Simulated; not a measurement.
The numbers below are computed, except where a source is named.
Species: neutral lutetium. Configuration: [Xe] 4f14 5d1 6s2. Level of theory: scalar-relativistic Kohn-Sham, exchange-only r2SCAN, spin-polarised, spherical densities, finite nucleus; open shells are filled with parallel spins first (spin-orbit coupling, left out, can overturn this in heavy ions); meta-GGA in the generalised Kohn-Sham scheme; Fermi nuclear charge, rms radius 5.37 fm (a radial shooting solver on a logarithmic mesh with Libxc functionals).

Unscreened Slater integrals over Kohn-Sham orbitals (cm^-1). They are taken over the spin-up orbitals.

F0(5d,5d): 69207
F2(5d,5d): 32271
F4(5d,5d): 20261
F0(5d,6s): 58561
G2(5d,6s): 21523
F0(5d,4f): 96431
F2(5d,4f): 18339
F4(5d,4f): 8349.6
G1(5d,4f): 8658.2
G3(5d,4f): 6571.2
G5(5d,4f): 4895.0
F0(5d,5p): 89889
F2(5d,5p): 36306
G1(5d,5p): 39509
G3(5d,5p): 23817
F0(6s,6s): 53625
F0(6s,4f): 70427
G3(6s,4f): 1998.0
F0(6s,5p): 67622
G1(6s,5p): 4549.4
F0(4f,4f): 284650
F2(4f,4f): 133170
F4(4f,4f): 83180
F6(4f,4f): 59743
F0(4f,5p): 171590
F2(4f,5p): 56365
G2(4f,5p): 28873
G4(4f,5p): 22143
F0(5p,5p): 141750
F2(5p,5p): 76005

Derived for the open shells (J is the average intra-shell exchange parameter used in DFT+U). 5d: Racah B = F2/49 - 5 F4/441 = 428.9 cm^-1, C = 35 F4/441 = 1608 cm^-1, C/B = 3.75, F4/F2 = 0.628, J = (F2 + F4)/14 = 3752 cm^-1.

Time and hardware: the calculation behind this took 0.51 s on one thread (processor not recorded).
